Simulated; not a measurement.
Correlation energies from several functionals, in hartree. Species: Cl2+ [Ne] 3s2 3p3; Te+ [Kr] 4d10 5s2 5p3; Re2+ [Xe] 4f14 5d5; Cm3+ [Rn] 5f7; I2+ [Kr] 4d10 5s2 5p3. Calculated with a radial shooting solver on a logarithmic mesh with Libxc functionals: non-relativistic Kohn-Sham, LDA (Slater exchange, Perdew-Wang correlation), spin-polarised, spherical densities, point nucleus. Every spin shell is full or empty, so the densities are truly spherical. Functionals are evaluated on that one density, not self-consistently.

functional      Cl2+      Te+     Re2+     Cm3+      I2+
PW92         -1.1950  -4.8961  -7.5881  -10.023  -4.9534
VWN5         -1.2012  -4.9179  -7.6203  -10.062  -4.9754
PZ           -1.1889  -4.8929  -7.5875  -10.026  -4.9501
PBE         -0.55304  -2.7334  -4.4335  -5.9743  -2.7611
PBEsol      -0.65046  -3.0938  -4.9685  -6.6635  -3.1248
PW91        -0.61160  -2.9547  -4.7628  -6.4012  -2.9865
OP (B88)    -0.57976  -2.5030  -3.8548  -5.0640  -2.5268
r2SCAN      -0.55842  -2.7495  -4.4901  -6.0378  -2.7771

Run times: 5 timed runs behind this took 0.19 to 0.47 s of wall time each (median 0.33 s), on one thread (processor not recorded).
